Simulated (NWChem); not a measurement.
AlAsH$_{6}$O; SMILES of its parts [AsH3].[OH][AlH2]

```xyz
9

Al    -0.6013     1.6063    -0.0796
H     -1.2475     1.4728     1.3756
H     -1.4832     1.6568    -1.4002
O      1.0002     2.2524    -0.2319
H      1.4993     2.4256     0.5764
As    -0.0816    -1.1330    -0.3718
H      0.7904    -1.9260     0.5927
H      0.6096    -1.6282    -1.6333
H     -1.2186    -2.1444    -0.4121
```
Atoms are numbered in this order, from 1.

Computed with NWChem. Coordinates come from a B3LYP/6-31G* (spherical d) optimisation. Vzz is the largest principal value of the second derivative of the potential at the nucleus (NWChem prints the opposite sign); η is the asymmetry. Non-relativistic.

**Question.** Predict the results for PBE/def2-TZVP. Quantities: Vzz Al1 (a.u.); η Al1; Vzz O4 (a.u.); η O4; Vzz As6 (a.u.); η As6.

**Answer.** 
- Vzz Al1 (a.u.) = 0.996
- η Al1 = 0.22
- Vzz O4 (a.u.) = 1.335
- η O4 = 0.18
- Vzz As6 (a.u.) = -1.881
- η As6 = 0.02
